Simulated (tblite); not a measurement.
Give a GFN2-xTB geometry of `CCO[Si]1(C=O)NCCN1`.

```
atom  x, y, z in Å
C1     2.7800   -0.6134    0.6821
C2     2.4956    0.3402   -0.4652
O3     1.1818    0.8404   -0.4309
Si4   -0.2226    0.0413   -0.4482
C5    -0.1104   -1.5264   -1.5609
O6     0.9141   -2.1509   -1.7085
N7    -1.5495    1.0009   -0.9626
C8    -2.4063    1.3267    0.1585
C9    -2.2895    0.1637    1.1402
N10   -0.9025   -0.2501    1.1101
H11    2.1862   -1.5149    0.5579
H12    2.5197   -0.1435    1.6269
H13    3.8327   -0.8821    0.6906
H14    3.1521    1.2143   -0.4140
H15    2.6554   -0.1724   -1.4191
H16   -1.0278   -1.8881   -2.0731
H17   -1.4600    1.7521   -1.6254
H18   -3.4404    1.4509   -0.1763
H19   -2.0845    2.2536    0.6487
H20   -2.5705    0.4742    2.1503
H21   -2.9581   -0.6485    0.8264
H22   -0.7058   -1.0484    1.6917
```

Orientation and origin are arbitrary. Atoms count from 1 in this order. The 5-membered ring Si4–N7–C8–C9–N10 has internal angles of 93.5° to 110.6°; it is puckered, 0.15 Å rms from its mean plane, widest ring torsion 38°. N7 (silicon-bound nitrogen) is pyramidal (angles 123.1°, 113.3° and 110.6°, sum 346.9°, 0.28 Å off the plane of its three neighbours). The 2 C–O bonds span 1.209 Å (C5=O6, drawn double) to 1.406 Å (C2–O3, drawn single), a spread of 0.197 Å. Si4 (oxygen-bound silicon) has angles from 93.5° to 114.6°.

Bonds between heavy atoms (Å): C1–C2 1.519, C2–O3 1.406, O3–Si4 1.616, Si4–C5 1.926, C5=O6 1.209, Si4–N7 1.716, N7–C8 1.448, C8–C9 1.526, C9–N10 1.448, Si4–N10 1.725.

Computed geometry: GFN2-xTB, gas phase.

Point group: C1 (no symmetry element, even within 0.4 Å). Its GFN2-xTB frequencies are all real (lowest 46 cm⁻¹). The numbers are those of one conformer (C1–C2–O3–Si4 -58°, C2–O3–Si4–C5 -36°, O3–Si4–C5–O6 31°, O3–Si4–N7–C8 -107°, Si4–N7–C8–C9 -30°, N7–C8–C9–N10 38°, C8–C9–N10–Si4 -30°).

Time: 2.8 s wall. Hardware: one thread of an Arm Neoverse V1, on a shared host. This is the geometry optimisation.
